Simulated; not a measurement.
A set of 12 reactions (isomerisation), with CCSD(T)/CBS values in kJ/mol:

| reaction | ΔE |
| --- | --- |
| `C/C=C(\F)SC` → `C=CCC(F)S` | 7.5 |
| `CC(=N)[SiH3]` → `N=CC[SiH3]` | -7.4 |
| `NC1=COC1` → `CC1=C(O)N1` | 118.2 |
| `[CH3][Al]([CH3])[NH2]` → `CC[NH][AlH2]` | 121.5 |
| `O[CH2][Zn][SH]` → `C[S][Zn][OH]` | -111.0 |
| `C[SiH2]C1=C(F)C1` → `C=C1CC1(F)[SiH3]` | 4.4 |
| `C1NCN1` → `N/C=C\N` | -100.0 |
| `OBC[SiH3]` → `OCB[SiH3]` | 276.1 |
| `OC([SiH3])[AsH2]` → `CO[AsH][SiH3]` | -34.5 |
| `[CH3][GeH]([NH2])[F]` → `C[NH][GeH2][F]` | 85.4 |
| `CO[SiH](N)O` → `OC(O)N[SiH3]` | 304.6 |
| `CC(N)(O)C=S` → `NC(S)CC=O` | 10.3 |

Program: an electronic-structure code. Geometries: PBE0-D4/def2-TZVP. ΔE: electronic, gas phase. CBS: MP2 limit from def2 TZ/QZ plus the TZ coupled-cluster correction, frozen cores. Double bonds are as drawn, so ΔE can hold a change between cis and trans. DFT in def2-TZVPP. B3LYP here is the variant with VWN-RPA as its local correlation; programs differ in this. For As, Ge outer-core shells are correlated without core-valence functions, which leaves a few kJ/mol of doubt a bond. Scalar relativity is left out up to krypton. Each species was taken in one conformer, which may not be the lowest.

Q: Give the mean, mean absolute and largest difference (level minus CCSD(T)/CBS, kJ/mol) for: PBE-D4, r2SCAN-D4, B3LYP-D4, ωB97X-V, r2SCAN, PBE0, B3LYP, SCS-MP2/def2-TZVPP, CCSD/def2-TZVPP, CCSD(T)/def2-TZVPP, HF/def2-QZVPP, MP2/def2-QZVPP, SCS-MP2/def2-QZVPP, MP2/CBS(def2). (An estimate is asked.)

A: Computed: 
| level | mean | mean absolute | largest |
| --- | --- | --- | --- |
| PBE-D4 | -3.4 | 9.2 | -28.2 |
| r2SCAN-D4 | -0.3 | 5.1 | 14.2 |
| B3LYP-D4 | -3.3 | 6.8 | -11.9 |
| ωB97X-V | -2.3 | 7.7 | 15.7 |
| r2SCAN | -0.2 | 5.3 | 14.8 |
| PBE0 | -1.2 | 7.4 | -20.1 |
| B3LYP | -3.2 | 7.5 | -14.2 |
| SCS-MP2/def2-TZVPP | 0.0 | 3.8 | 9.0 |
| CCSD/def2-TZVPP | -0.5 | 3.7 | 9.0 |
| CCSD(T)/def2-TZVPP | -0.1 | 2.8 | -7.8 |
| HF/def2-QZVPP | -5.0 | 8.9 | -24.8 |
| MP2/def2-QZVPP | 2.8 | 4.9 | 14.6 |
| SCS-MP2/def2-QZVPP | 0.0 | 4.2 | 7.2 |
| MP2/CBS(def2) | 2.9 | 5.7 | 14.3 |

The largest T1 diagnostic in the set is 0.015, for `C[S][Zn][OH]` (customary mark 0.02).

CCSD(T)/CBS is a level of theory with its own doubt, and the functionals carry their triple-zeta basis error, so these figures describe this set and don't rank the functionals.

Wall times of runs on species here (8 to 13 atoms): PBE-D4/def2-TZVPP single point (24 runs), 1.2 to 5.5 s each on 2 to 4 threads, plus one NVIDIA H100 GPU for 4 of the runs; r2SCAN-D4/def2-TZVPP single point (24 runs), 1.9 to 9.6 s each on 2 to 4 threads, plus one NVIDIA H100 GPU for 4 of the runs; MP2/def2-QZVPP single point (22 runs), 3.4 to 47 s each on 2 to 4 threads, plus one NVIDIA H100 GPU for 5 of the runs; PBE0-D4/def2-TZVP vibrational analysis (15 runs), 64 s to 13 min each on 2 to 4 threads. They ran on various AMD EPYC, Arm Neoverse and Intel Xeon processors (where recorded). Some hosts and some GPUs were shared with other jobs. The program was a development build.
